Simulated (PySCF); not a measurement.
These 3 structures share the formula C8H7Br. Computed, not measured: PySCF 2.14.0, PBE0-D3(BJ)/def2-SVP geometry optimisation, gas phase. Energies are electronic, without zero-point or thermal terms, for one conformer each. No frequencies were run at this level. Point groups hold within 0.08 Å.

Task: Order them by energy at this level, lowest first, and give relative energies in kJ/mol.
A. `[CH2:1]=[CH:2][c:3]1[cH:4][cH:5][cH:6][c:7]([Br:8])[cH:9]1` with C1–C2–C3–C4 180°
B. `[CH2:1]=[CH:2][c:3]1[cH:4][cH:5][c:6]([Br:7])[cH:8][cH:9]1` with C1–C2–C3–C4 180°
C. `[C@H]12[C@@H]3[C@H]4[C@@H]5[C@@H]([C@H]2C35)[C@@]14Br`

Result: B (0.0), A (0.2), C (383.0).

As drawn, the lowest has an aromatic ring and a C=C bond outside aromatic rings, which the highest lacks; the highest has a four-membered ring, which the lowest lacks. Neighbours about 10 kJ/mol apart or less (C=Cc1ccc(Br)cc1 and C=Cc1cccc(Br)c1) can change places with a better method, another conformer or zero-point energy.

```tsv
SMILES	E (Eh)	E rel (kJ/mol)	dipole (D)	point group	A, B, C (MHz)
C=Cc1ccc(Br)cc1	-2882.01797	0.0	1.53	Cs	4986, 465.3, 425.6
C=Cc1cccc(Br)c1	-2882.01787	0.2	1.61	Cs	2101, 642.3, 491.9
Br[C@]12[C@H]3[C@@H]4C5[C@H]3[C@H]1[C@@H]5[C@@H]42	-2881.87207	383.0	2.14	C3v	3376, 819.0, 819.0
```

Task: As an exercise, what shares would exp(−E/RT) give at 1000 K from these electronic energies alone (no entropy, no degeneracies)?

Result: RT = 8.314 kJ/mol: C=Cc1ccc(Br)cc1 50.7 %, C=Cc1cccc(Br)c1 49.3 %, Br[C@]12[C@H]3[C@@H]4C5[C@H]3[C@H]1[C@@H]5[C@@H]42 under 0.1 %.

Timing: 3 timed runs behind this (PBE0-D3(BJ)/def2-SVP geometry optimisation; inputs of 16 atoms) needed 83 s to 2.3 min of wall time each, on one thread of Arm Neoverse V1 (where recorded). Some hosts were shared with other jobs, which can slow a run.
